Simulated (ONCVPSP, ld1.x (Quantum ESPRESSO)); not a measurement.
**Pseudopotentials across the periodic table**

Generated with ld1.x 7.5 (TM, RRKJ, ultrasoft, PAW), atompaw 4.2 or ONCVPSP 4.0.1. The cutoff is in Ry: for ld1.x and atompaw files where the sum of valence levels is converged to 10 mRy in a Bessel basis, for ONCV files where the hardest occupied wave has 1 mHa per electron of residual kinetic energy. The error is the largest all-electron minus pseudo excitation energy over each file’s own four to seven test configurations (ionisations up to +4, promotions, holes and added fractions of an electron), all of which were solved. The labels leave out finer settings (local radius, basis sizes, second energies), which also bear on the numbers. Spin-polarised tests are not counted. The rows are a selection from randomly drawn settings: files with unsolved tests, undetermined cutoffs or missed reference levels are left out.

A true bound ghost makes a file unfit for plane-wave use even where its test errors are small: the radial tests pick states by their node count and pass the ghost by.

```csv
element,potential,cutoff (Ry),largest error (meV),bound ghosts
O,"ONCV, PBE, scalar-relativistic, rc 1.00/1.95/1.65 (spd), local s, core correction yes, reference 2s2 2p4, qcut 7.2/5.9/5.6, projectors 0/2/3",97,+8517,d
Ne,"ONCV, PBE, scalar-relativistic, rc 0.55/1.50 (sp), local smoothed, core correction yes, reference 2s2 2p6, qcut 13.7/11.7, projectors 2/2",148,+3510,none
Cl,"ONCV, LDA (Perdew-Zunger), scalar-relativistic, rc 1.30/1.30/1.30 (spd), local smoothed, core correction yes, reference 3s2 3p5, qcut 3.9/7.3/8.5, projectors 2/2/1",227,+65,none
Ti,"ONCV, PBE, scalar-relativistic, rc 1.20/1.25/1.70 (spd), local smoothed, core correction no, reference 3s2 3p6 3d2, qcut 7.6/11.5/8.4, projectors 1/1/1",81,+133,none
Cd,"ONCV, LDA (Perdew-Wang 92), scalar-relativistic, rc 1.45/1.25/1.30 (spd), local smoothed, core correction no, reference 4s2 4p6 4d10 5s2, qcut 11/9.7/8.1, projectors 2/2/3",75,-9.4,none
Hg,"ONCV, revPBE, scalar-relativistic, rc 2.20/1.35/2.15 (spd), local smoothed, core correction no, reference 5p6 5d10 6s2, qcut 2.6/8.3/7.1, projectors 2/2/2",52,-40,s
Cf,"ONCV, PW91, scalar-relativistic, rc 1.85/2.20/3.70/1.15 (spdf), local smoothed, core correction no, reference 5f9 6s2 6p6 6d1 7s2, qcut 5.6/5.7/3.6/11.1, projectors 3/3/3/3",164,-97,"s, p"
```

Fill in the row for O: RRKJ, LDA (PZ), scalar-relativistic, rc 0.85/1.30/1.05 (spd), local smoothed, core correction yes, reference 2s2 2p3.

cutoff 110 Ry, largest error +1251 meV, bound ghosts: none.

Fill in the row for Tc: ONCV, PBE, scalar-relativistic, rc 1.75/1.45/2.05 (spd), local smoothed, core correction yes, reference 4s2 4p6 4d5 5s2, qcut 7.8/7.5/8.4, projectors 2/1/2.

cutoff 40 Ry, largest error +87 meV, bound ghosts: none.

Timing: 9 timed runs behind this needed 2 to 9.2 s of wall time each (median 2.7 s), on one thread (processor not recorded).
